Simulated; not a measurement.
Fr3+, configuration [Hg] 6p4. Method: scalar-relativistic Kohn-Sham, SCAN, spin-polarised, spherical densities, finite nucleus; open shells are filled with parallel spins first (spin-orbit coupling, left out, can overturn this in heavy ions); meta-GGA in the generalised Kohn-Sham scheme; Fermi nuclear charge, rms radius 5.6951 fm; computed with a radial shooting solver on a logarithmic mesh with Libxc functionals.

Radial electron density D(r) = 4 pi r^2 rho(r):

```
   r/bohr * D(r) (the largest magnitude, 167, reaches the edge; | marks zero)
 0.002957 |                    *
 0.003976 |                          *
 0.005345 |                                 *
 0.007187 |                                      *
 0.009662 |                                        *
  0.01299 |                                      *
  0.01747 |                                   *
  0.02348 |                                     *
  0.03157 |                                              *
  0.04245 |                                                      *
  0.05707 |                                                   *
  0.07673 |                                           *
   0.1032 |                                               *
   0.1387 |                                                   *
   0.1865 |                                    *
   0.2507 |                               *
   0.3398 |                                   *
   0.4568 |                      *
   0.6142 |           *
   0.8257 |         *
     1.11 |     *
    1.493 |  *
    2.007 |*
    2.698 |*
    3.627 *
    4.877 *
    6.557 *
```

D(r) has 4 maxima, at r = 0.00951, 0.0456, 0.127, 0.321 bohr, and minima at 0.0189, 0.0811, 0.228 bohr, inside which lie 1.86, 10.92, 30.06 electrons.

Cost: the calculation behind this took 0.46 s on one thread (processor not recorded).
